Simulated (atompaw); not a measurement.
## Scattering properties, PAW (atompaw) potential for zirconium

zirconium (Zr), PAW, made with atompaw 4.2.0.5 (PBE, scalar-relativistic). Core [Kr], reference 4d2 5s1.5 5p0.5. Waves: 5s (bound): rc 3.00 bohr; 5s channel at -0.05 Ry: rc 3.00 bohr; 5p (bound): rc 3.00 bohr; 5p channel at 0.6 Ry: rc 3.00 bohr; 4d (bound): rc 3.00 bohr; 4d channel at 3.4 Ry: rc 2.80 bohr. Local part: bessel scheme, radius 2.45 bohr. Core correction: smooth core density matched at 1.85 bohr. Augmentation charge: sinc compensation charge, radius 2.40 bohr; PAW radius 3.00 bohr; waves and projectors: custom polynom gramschmidtortho.

The phase is arctan(r·u′/u) with u = r·R(r), unwrapped; energies in Ry, scanned from -2 to 5 Ry. A pole is an energy at which the radial function vanishes at the test radius. The pseudo phase is shifted by a multiple of π to meet the all-electron one at the reference energy, and phase errors are pseudo minus all-electron; the curves can meet again beyond the range given. Levels narrower than the energy grid can be missing from the lists of poles.

**Question.** For each channel, where are the poles, and over which energies does the pseudopotential scatter like the atom?

**Answer.**

```json
{"channel": "s", "radius (bohr)": "3.02", "reference energy (Ry)": "-0.35", "poles, all-electron": "1.62", "poles, pseudo": "-0.78, 1.65", "unbroken range about the reference energy with phases within 0.05 rad": "-0.8 to 3.7", "phase error 1 Ry above the reference energy (rad)": "+0.001"}
{"channel": "p", "radius (bohr)": "3.02", "reference energy (Ry)": "-0.13", "poles, all-electron": "2.62", "poles, pseudo": "-1.31, 2.73", "unbroken range about the reference energy with phases within 0.05 rad": "-1.2 to 4.1", "phase error 1 Ry above the reference energy (rad)": "+0.000"}
{"channel": "d", "radius (bohr)": "3.02", "reference energy (Ry)": "-0.30", "poles, all-electron": "0.09, 4.50", "poles, pseudo": "0.13, 4.69", "unbroken range about the reference energy with phases within 0.05 rad": "below 0.7", "phase error 1 Ry above the reference energy (rad)": "+0.049"}
```

Note: ghost states, extra bound levels that the all-electron valence spectrum of the same l lacks: p at -18.2 eV, s at -10.5 eV. A true bound ghost makes a file unfit for plane-wave use.

Phases in the d channel:

| E (Ry) | all-electron | pseudo |
| --- | --- | --- |
| -2.00 | 1.319 | 1.337 |
| -1.52 | 1.270 | 1.291 |
| -1.04 | 1.162 | 1.190 |
| -0.56 | 0.602 | 0.647 |
| -0.08 | -1.437 | -1.423 |
| 0.40 | -1.705 | -1.670 |
| 0.88 | -1.853 | -1.792 |
| 1.36 | -2.082 | -1.954 |
| 1.84 | -2.801 | -2.425 |
| 2.32 | -4.035 | -3.868 |
| 2.80 | -4.423 | -4.407 |
| 3.28 | -4.564 | -4.564 |
| 3.76 | -4.639 | -4.637 |
| 4.24 | -4.690 | -4.682 |
| 4.72 | -4.730 | -4.714 |

Cost: the atompaw run behind this took 6.2 s on one thread (processor not recorded).
